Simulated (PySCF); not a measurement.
# Static response to an electric field

Species: Zr(OH)2(OMe)2, C₂H₈O₄Zr (singlet state).
Geometry (PBE0-D3(BJ)/def2-SVP, Å), atoms numbered from 1 in this order:
```xyz
15
C2H8O4Zr angstrom
Zr     0.7596   -0.3922    0.2758
O      1.1743   -0.6705    2.1399
H      1.4054   -0.8149    3.0546
O      2.1921   -1.0680   -0.8266
H      2.8971   -1.3932   -1.3816
O      0.5243    1.4939   -0.0462
C      0.3306    2.8463   -0.2303
H      0.2686    3.3792    0.7367
H     -0.6062    3.0471   -0.7822
H      1.1601    3.2960   -0.8065
O     -0.8849   -1.2978   -0.1678
C     -2.0569   -1.9770   -0.4242
H     -2.4509   -2.4601    0.4892
H     -1.9055   -2.7685   -1.1812
H     -2.8405   -1.2966   -0.8055
```

Level: PBE0/def2-SVPD (PySCF), static field, nuclei fixed, core orbitals frozen in the response. The polarisability tensor in these axes (au):

```
x   86.14  4.55  2.52
y    4.55 93.37 -0.42
z    2.52 -0.42 76.85
```

What are the eigenvalues, a third of the trace, and Δα (Δα² = ½Σ(αi − αj)² over the three pairs)?

Principal values 76.06, 84.71 and 95.59 au; mean 85.45 au = 12.66 Å³ = 14.09 × 10⁻⁴⁰ C²·m²/J; Δα = 16.95 au (20 % of the mean).

What is the dipole moment?

0.15 D at this geometry.

What would n − 1 = 2πNα be for an ideal gas of these molecules at 400 K and 1 atm, electronic part alone?

N = p/kT = 1.8347 × 10¹⁹ cm⁻³, so n − 1 = 2π × N × 12.66 × 10⁻²⁴ cm³ = 1460 × 10⁻⁶ at long wavelengths, for an ideal gas.

Sum over states: ᾱ = Σ f/ω², ω in Eh. What share falls to these 10 lowest TDDFT singlets (eV, f)? 6.57, 0.0000; 6.75, 0.0000; 6.79, 0.0005; 6.93, 0.0003; 7.03, 0.0069; 7.08, 0.0000; 7.12, 0.0003; 7.13, 0.0008; 7.27, 0.0001; 7.29, 0.0145.

They add up to 0.34 au, 0.4 % of the 85.45 au; the largest single term is 0.20 au, from the state at 7.29 eV. Terms in order: 0.00, 0.00, 0.01, 0.01, 0.10, 0.00, 0.00, 0.01, 0.00, 0.20 au. Higher excitations give the rest. The strengths listed sum to 0.023.

What molar refraction does this α imply?

Lorentz–Lorenz: R = (4π/3)N_A α = 2.5225 cm³/(mol·Å³) × 12.66 Å³ = 31.9 cm³/mol, in the limit of long wavelengths.

Find the Langevin capture rate constant for O2+ (31.990 u) meeting this molecule (185.947 u), k = 2.342 × 10⁻⁹ cm³/s × √(α in Å³ / reduced mass in u).

The reduced mass is 27.29 u, so k = 1.60 × 10⁻⁹ cm³/s.

Geometry: PBE0-D3(BJ)/def2-SVP; no solvent, vibrations or thermal averaging. Atoms past krypton carry effective core potentials; spin–orbit coupling is left out.

Cost: the TDDFT PBE0/def2-SVPD run behind this (15 atoms in its input) took 6.5 min on one thread of AMD EPYC, with a peak memory of 1.1 GiB. The host was shared with other jobs.
